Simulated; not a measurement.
```yaml
crystal:
  periodic: [false, false, false]
  atoms:
    - {symbol: F, position_ang: [-0.466749, -1.909638, 0.597739]}
    - {symbol: C, position_ang: [-0.243094, -0.671099, 0.232050]}
    - {symbol: C, position_ang: [0.748344, 0.061567, -0.278068]}
    - {symbol: B, position_ang: [-0.547483, 0.736440, 0.007430]}
    - {symbol: H, position_ang: [1.773224, 0.012451, -0.617036]}
    - {symbol: H, position_ang: [-1.222141, 1.706081, 0.011685]}
basis:
  gaussian: {orbitals: def2-SVPD}
hamiltonian: {xc: {name: M06-2X}, dispersion: d3bj}
scf: {lower_state_search: full}
```

```sh
$ dft run in.yaml --threads 2 --pin off --events-out ev --progress --plain --max-ram 4352MiB
```

Output, abridged:

```
Error: YAML parse error: error: line 12 column 19: hamiltonian.xc: no functional is named "M06-2X"; the names, which are not case-sensitive, are SVWN5, SPW92, PBE, PBE0, PBEsol, revPBE, revPBE0, RPBE, rPW86-PBE, HSE06, wPBEh, LC-wPBE, HISS, HF, BLYP, B3LYP, B3LYP5, BHLYP, CAM-B3LYP, r2SCAN, r2SCANh, r2SCAN0, r2SCAN50, B97, wB97, wB97X, wB97X-V, B97M-V, wB97M-V, B2PLYP, B2GP-PLYP, PBE0-DH, PBE-QIDH
  --> <input>:12:19
   |
10 | basis:
11 |   gaussian: {orbitals: def2-SVPD}
12 | hamiltonian: {xc: {name: M06-2X}, dispersion: d3bj}
   |                   ^ hamiltonian.xc: no functional is named "M06-2X"; the names, which are not case-sensitive, are SVWN5, SPW92, PBE, PBE0, PBEsol, revPBE, revPBE0, RPBE, rPW86-PBE, HSE06, wPBEh, LC-wPBE, HISS, HF, BLYP, B3LYP, B3LYP5, BHLYP, CAM-B3LYP, r2SCAN, r2SCANh, r2SCAN0, r2SCAN50, B97, wB97, wB97X, wB97X-V, B97M-V, wB97M-V, B2PLYP, B2GP-PLYP, PBE0-DH, PBE-QIDH
13 | scf: {lower_state_search: full}
   |
```

**Question.** What is wrong with this run?

**Answer.** The method's name isn't one that the program takes here. The input was rejected before any iteration.

HSE06 is defined as in plane-wave codes.
